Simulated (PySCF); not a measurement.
# Cm⁹⁴⁺: ionisation energy

Cm⁹⁴⁺ 1s2 → Cm⁹⁵⁺ 1s1 [1s1/2^1, M_J = 1/2], as a difference of total energies. All numbers are calculated (PySCF 2.14, the two-component X2C-1e Hamiltonian, in an uncontracted even-tempered set (14 s from 410 bohr⁻², ratio 2.4; 12 p from 530 bohr⁻², ratio 2.4; 3 d from 1600 bohr⁻², ratio 2.6; 3 f from 2500 bohr⁻², ratio 2.6)). Correlated levels: nothing frozen; the 26 highest virtual spinors dropped. "Screened" scales the spin-orbit matrix elements by Boettger's factors to mimic the two-electron term; Breit and QED terms are absent.

```json
{"method": "GHF (screened spin-orbit)", "ionisation energy (eV)": "143776.7"}
{"method": "GMP2 (screened spin-orbit)", "ionisation energy (eV)": "143779.6"}
```

How much does correlation contribute at GMP2 (screened spin-orbit)?

143779.6 − (143776.7) = 2.9 eV, measured against GHF (screened spin-orbit).

For this ion Breit and QED terms and the two-electron picture change, all absent here, outweigh the correlation shift from GHF to GMP2.

For comparison: 143311 ± 4 eV (theoretical estimate listed by NIST; NIST Atomic Spectra Database, ionization energies).
